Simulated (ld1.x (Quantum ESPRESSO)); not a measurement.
**Scattering properties, TM potential for Cd**

- Element: cadmium (Cd)
- Generator: ld1.x (Quantum ESPRESSO) 7.5
- Type: norm-conserving Troullier–Martins (Kleinman–Bylander form)
- Functional: BP86
- Relativity: scalar-relativistic
- Frozen core: [Ar] 3d10
- Valence charge: 20
- Reference configuration: 4s2 4p6 4d10 5s1.5 5p0 (charge +0.5)
- Partial waves: 4s (bound): rc 1.00 bohr; 4p (bound): rc 1.15 bohr; 4d (bound): rc 1.40 bohr
- Local potential: the d channel
- Core correction: none

Occupied shells without a wave of their own: 5s. They enter only through the test configuration that unscreens the potential.

The phase is arctan(r·u′/u) with u = r·R(r), unwrapped; energies in Ry, scanned from -10 to 5 Ry. A pole is an energy at which the radial function vanishes at the test radius. The pseudo phase is shifted by a multiple of π to meet the all-electron one at the reference energy, and phase errors are pseudo minus all-electron; the curves can meet again beyond the range given. Levels narrower than the energy grid can be missing from the lists of poles.

| channel | radius (bohr) | reference energy (Ry) | poles, all-electron | poles, pseudo | unbroken range about the reference energy with phases within 0.05 rad | phase error 1 Ry above the reference energy (rad) |
| --- | --- | --- | --- | --- | --- | --- |
| s | 1.54 | -8.11 | -7.37 | -7.37 | below 1.8 | +0.000 |
| p | 1.54 | -5.24 | -4.09 | -4.09 | below 4.1 | -0.000 |
| d | 1.54 | -1.18 | 1.07 | 1.07 | the whole range | +0.000 |

Phases in the p channel:

```csv
E (Ry),all-electron,pseudo
-10.00,1.295,1.295
-9.76,1.286,1.286
-9.52,1.277,1.277
-9.28,1.267,1.267
-9.04,1.256,1.256
-8.80,1.242,1.242
-8.56,1.227,1.227
-8.32,1.209,1.209
-8.08,1.188,1.188
-7.84,1.161,1.161
-7.60,1.128,1.128
-7.36,1.086,1.085
-7.12,1.028,1.028
-6.88,0.947,0.946
-6.64,0.823,0.823
-6.40,0.622,0.621
-6.16,0.276,0.275
-5.92,-0.243,-0.244
-5.68,-0.744,-0.745
-5.44,-1.066,-1.067
-5.20,-1.255,-1.255
-4.96,-1.372,-1.372
-4.72,-1.451,-1.451
-4.48,-1.507,-1.507
-4.24,-1.550,-1.550
-4.00,-1.583,-1.583
-3.76,-1.611,-1.611
-3.52,-1.634,-1.634
-3.28,-1.654,-1.654
-3.04,-1.671,-1.672
-2.80,-1.687,-1.688
-2.56,-1.702,-1.702
-2.32,-1.716,-1.716
-2.08,-1.728,-1.729
-1.84,-1.741,-1.742
-1.60,-1.753,-1.754
-1.36,-1.765,-1.766
-1.12,-1.777,-1.778
-0.88,-1.788,-1.790
-0.64,-1.801,-1.802
-0.40,-1.813,-1.815
-0.16,-1.825,-1.827
0.08,-1.839,-1.841
0.32,-1.852,-1.855
0.56,-1.867,-1.870
0.80,-1.882,-1.886
1.04,-1.899,-1.903
1.28,-1.917,-1.921
1.52,-1.936,-1.942
1.76,-1.957,-1.964
2.00,-1.980,-1.988
2.24,-2.006,-2.015
2.48,-2.034,-2.046
2.72,-2.066,-2.081
2.96,-2.103,-2.120
3.20,-2.145,-2.166
3.44,-2.193,-2.219
3.68,-2.249,-2.282
3.92,-2.315,-2.356
4.16,-2.393,-2.445
4.40,-2.485,-2.551
4.64,-2.594,-2.676
4.88,-2.721,-2.823
```

The calculation behind this took 3.2 s on one thread (processor not recorded).
